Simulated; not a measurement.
Nd4+, 56 electrons, occupied as [Kr] 4d10 4f2 5s2 5p5 6p1 (not the ground configuration). Method: Dirac Kohn-Sham, PBE, spin-unpolarised, spherical densities, finite nucleus; open shells are shared between the two j in proportion to 2j + 1; Fermi nuclear charge, rms radius 4.9123 fm; computed with a radial shooting solver on a logarithmic mesh with Libxc functionals.

Spin-orbit splittings of the eigenvalues, e(l+1/2) - e(l-1/2), with zeta = 2 splitting/(2l+1) and mean radii in bohr:

| shell | occ. | splitting (eV) | zeta (eV) | <r> j=l-1/2 | <r> j=l+1/2 |
|---|---|---|---|---|---|
| 2p | 6 | 520.0 | 346.6 | 0.08423 | 0.09064 |
| 3p | 6 | 103.8 | 69.18 | 0.2557 | 0.2681 |
| 3d | 10 | 22.42 | 8.967 | 0.2395 | 0.2434 |
| 4p | 6 | 22.83 | 15.22 | 0.6201 | 0.6475 |
| 4d | 10 | 4.095 | 1.638 | 0.6914 | 0.7009 |
| 4f | 2 | 0.5266 | 0.1505 | 0.8817 | 0.8881 |
| 5p | 5 | 3.952 | 2.635 | 1.507 | 1.570 |
| 6p | 1 | 0.9154 | 0.6102 | 3.275 | 3.379 |

The run behind this took 0.2 s of wall time on one thread (processor not recorded).
